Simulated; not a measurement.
Reactions of C$_{3}$H$_{8}$BN, SMILES `BN(C)C=C`.

Program: an electronic-structure code. Geometries: PBE0-D4/def2-TZVP. ΔE: electronic, gas phase. CCSD(T)/CBS adds triple-zeta CCSD(T) − MP2 to the extrapolated MP2 energy (def2 sets, frozen cores). This one scheme is used for every species. Double bonds are as drawn, so ΔE can hold a change between cis and trans. DFT in def2-TZVPP. B3LYP here is the variant with VWN-RPA as its local correlation; programs differ in this. def2 core potentials past Kr. For Ge, Sb, Se, Sn outer-core shells are correlated without core-valence functions, which leaves a few kJ/mol of doubt a bond. Scalar relativity is left out up to krypton. One conformer a species, not always the lowest. Close contacts that the SMILES don't draw, and that count in the energies: H···Al 1.99 Å in `B[NH][AlH][Cl]`.

```
                                                                         reaction  CCSD(T)/CBS(def2) (kJ/mol)
                                          `BN(C)C=C` + `NBCl` → `CNBCl` + `BNC=C`                          11
                     `BN(C)C=C` + `[OH][SnH2][SeH]` → `C[O][SnH2][SeH]` + `BNC=C`                           ?
                      `BN(C)C=C` + `[SiH3][SiH2]Cl` → `C=C[SiH2][SiH2]Cl` + `BNC`                         -28
                                      `BN(C)C=C` + `C1=CN1` → `C=CN1C=C1` + `BNC`                           ?
                           `BN(C)C=C` + `C[NH][GeH3]` → `B[N](C)[GeH3]` + `C=CNC`                           4
                              `BN(C)C=C` + `C[SiH](O)F` → `BO[SiH](C)F` + `C=CNC`                          26
`BN(C)C=C` + `[CH3][Sb]([CH3])[SiH3]` → `[BH2][Sb]([CH3])[CH3]` + `C=CN(C)[SiH3]`                         135
                       `BN(C)C=C` + `[NH2][AlH][Cl]` → `B[NH][AlH][Cl]` + `C=CNC`                           ?
                                                `BN(C)C=C` + H₂O → `BO` + `C=CNC`                          23
                        `BN(C)C=C` + `C/N=C\[SiH3]` → `B/C=N/C` + `C=CN(C)[SiH3]`                          82
```

(1) Fill in the missing values. (Best estimate.)

Largest T1 diagnostic: 0.014, for `[BH2][Sb]([CH3])[CH3]`.

Results:

(1) The calculation gave: `BN(C)C=C` + `[OH][SnH2][SeH]` → `C[O][SnH2][SeH]` + `BNC=C`: +36.8 kJ/mol; `BN(C)C=C` + `C1=CN1` → `C=CN1C=C1` + `BNC`: +11.4 kJ/mol; `BN(C)C=C` + `[NH2][AlH][Cl]` → `B[NH][AlH][Cl]` + `C=CNC`: +41.1 kJ/mol.

Wall-clock times of runs on species here (3 to 14 atoms): PBE0-D4/def2-TZVPP single point (25 runs), 0.2 to 8 s each on 2 to 4 threads; PBE0-D4/def2-TZVP relaxation (25 runs), 0.8 s to 2.1 min each on 2 to 4 threads, plus one NVIDIA H100 GPU for one of the runs; CCSD(T)/def2-TZVPP single point (25 runs), 0.3 s to 9.3 min each on 2 to 4 threads, plus one NVIDIA H100 GPU for 2 of the runs; PBE0-D4/def2-TZVP vibrational analysis (23 runs), 0.8 s to 7.6 min each on 2 to 4 threads, plus one NVIDIA H100 GPU for one of the runs. They ran on various AMD EPYC, Arm Neoverse and Intel Xeon processors (where recorded). Some hosts and some GPUs were shared, so the times are rough. The program was a development build.
